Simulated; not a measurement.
Reactions of ClFH4OSSi2 (`O[SiH](F)S[SiH2]Cl`).

Calculated with an electronic-structure code (gas phase, PBE0-D4/def2-TZVP geometries, no zero-point term in ΔE). CCSD(T)/CBS is the MP2 limit (def2-TZVPP, def2-QZVPP) plus CCSD(T) − MP2 in def2-TZVPP, frozen cores. This one scheme is used for every species. DFT in def2-TZVPP. For Ge, Se outer-core shells are correlated without core-valence functions, which leaves a few kJ/mol of doubt a bond. Scalar relativity is left out up to krypton. One conformer a species, not always the lowest.

```json
{"reaction": "`O[SiH](F)S[SiH2]Cl` + `BN[SiH3]` → `BN([SiH3])[SiH2]Cl` + `O[SiH](F)S`", "CCSD/CBS(def2) (kJ/mol)": "11", "HF/CBS(def2) (kJ/mol)": "6", "r2SCAN-D4 (kJ/mol)": "19", "ωB97X-V (kJ/mol)": "14", "CCSD(T)/CBS(def2) (kJ/mol)": "13"}
{"reaction": "`O[SiH](F)S[SiH2]Cl` + `[AlH2][GeH3]` → `O[SiH](F)[AlH2]` + `Cl[SiH2][S][GeH3]`", "CCSD/CBS(def2) (kJ/mol)": "69", "HF/CBS(def2) (kJ/mol)": "61", "r2SCAN-D4 (kJ/mol)": "76", "ωB97X-V (kJ/mol)": "67", "CCSD(T)/CBS(def2) (kJ/mol)": "69"}
{"reaction": "`O[SiH](F)S[SiH2]Cl` + H₂Se → `O[SiH](F)[SeH]` + `S[SiH2]Cl`", "CCSD/CBS(def2) (kJ/mol)": "3", "HF/CBS(def2) (kJ/mol)": "0", "r2SCAN-D4 (kJ/mol)": "6", "ωB97X-V (kJ/mol)": "6", "CCSD(T)/CBS(def2) (kJ/mol)": "4"}
{"reaction": "`O[SiH](F)S[SiH2]Cl` + `[GeH3][GeH3]` → `Cl[SiH2][GeH3]` + `O[SiH](F)[S][GeH3]`", "CCSD/CBS(def2) (kJ/mol)": "34", "HF/CBS(def2) (kJ/mol)": "29", "r2SCAN-D4 (kJ/mol)": "36", "ωB97X-V (kJ/mol)": "33", "CCSD(T)/CBS(def2) (kJ/mol)": "35"}
{"reaction": "`O[SiH](F)S[SiH2]Cl` + `C=C[SiH](N)Cl` → `C=C[SiH](Cl)N[SiH2]Cl` + `O[SiH](F)S`", "CCSD/CBS(def2) (kJ/mol)": "-2", "HF/CBS(def2) (kJ/mol)": "-11", "r2SCAN-D4 (kJ/mol)": "4", "ωB97X-V (kJ/mol)": "0", "CCSD(T)/CBS(def2) (kJ/mol)": "0"}
{"reaction": "`O[SiH](F)S[SiH2]Cl` + `[SH][GeH3]` → `O[SiH](F)[S][GeH3]` + `S[SiH2]Cl`", "CCSD/CBS(def2) (kJ/mol)": "-2", "HF/CBS(def2) (kJ/mol)": "-1", "r2SCAN-D4 (kJ/mol)": "0", "ωB97X-V (kJ/mol)": "-1", "CCSD(T)/CBS(def2) (kJ/mol)": "-1"}
{"reaction": "`O[SiH](F)S[SiH2]Cl` + `O[SiH2]F` → `F[SiH2]O[SiH2]Cl` + `O[SiH](F)S`", "CCSD/CBS(def2) (kJ/mol)": "-56", "HF/CBS(def2) (kJ/mol)": "-80", "r2SCAN-D4 (kJ/mol)": "-47", "ωB97X-V (kJ/mol)": "-52", "CCSD(T)/CBS(def2) (kJ/mol)": "-51"}
{"reaction": "`O[SiH](F)S[SiH2]Cl` + NH₃ → `N[SiH](O)F` + `S[SiH2]Cl`", "CCSD/CBS(def2) (kJ/mol)": "-6", "HF/CBS(def2) (kJ/mol)": "-21", "r2SCAN-D4 (kJ/mol)": "1", "ωB97X-V (kJ/mol)": "-3", "CCSD(T)/CBS(def2) (kJ/mol)": "-2"}
{"reaction": "`O[SiH](F)S[SiH2]Cl` + `C=[N][GeH3]` → `C=N[SiH2]Cl` + `O[SiH](F)[S][GeH3]`", "CCSD/CBS(def2) (kJ/mol)": "-38", "HF/CBS(def2) (kJ/mol)": "-47", "r2SCAN-D4 (kJ/mol)": "-37", "ωB97X-V (kJ/mol)": "-38", "CCSD(T)/CBS(def2) (kJ/mol)": "-37"}
{"reaction": "`O[SiH](F)S[SiH2]Cl` + `Cl[SiH2][GeH3]` → `O[SiH](F)[SiH2]Cl` + `Cl[SiH2][S][GeH3]`", "CCSD/CBS(def2) (kJ/mol)": "54", "HF/CBS(def2) (kJ/mol)": "49", "r2SCAN-D4 (kJ/mol)": "56", "ωB97X-V (kJ/mol)": "52", "CCSD(T)/CBS(def2) (kJ/mol)": "54"}
```

Largest T1 diagnostic: 0.013, for `C=[N][GeH3]`.

Wall-clock times of runs on species here (3 to 14 atoms): PBE0-D4/def2-TZVPP single point (23 runs), 0.46 to 5 s each on 2 to 4 threads, plus one NVIDIA H100 GPU for 2 of the runs; r2SCAN-D4/def2-TZVPP single point (23 runs), 1.3 to 7.5 s each on 2 to 4 threads, plus one NVIDIA H100 GPU for 2 of the runs; CCSD(T)/def2-QZVPP single point (4 runs), 6.5 to 13 s each on 2 threads, plus one NVIDIA H100 GPU for 2 of the runs; MP2/def2-QZVPP single point (19 runs), 6 to 28 s each on 2 to 4 threads, plus one NVIDIA H100 GPU for 2 of the runs; CCSD(T)/def2-TZVPP single point (23 runs), 1.4 s to 3.5 min each on 2 to 4 threads, plus one NVIDIA H100 GPU for 4 of the runs; PBE0-D4/def2-TZVP vibrational analysis (21 runs), 4.5 s to 3.2 min each on 2 to 4 threads. They ran on various AMD EPYC, Arm Neoverse and Intel Xeon processors (where recorded). Some hosts and some GPUs were shared, so the times are rough. The program was a development build.
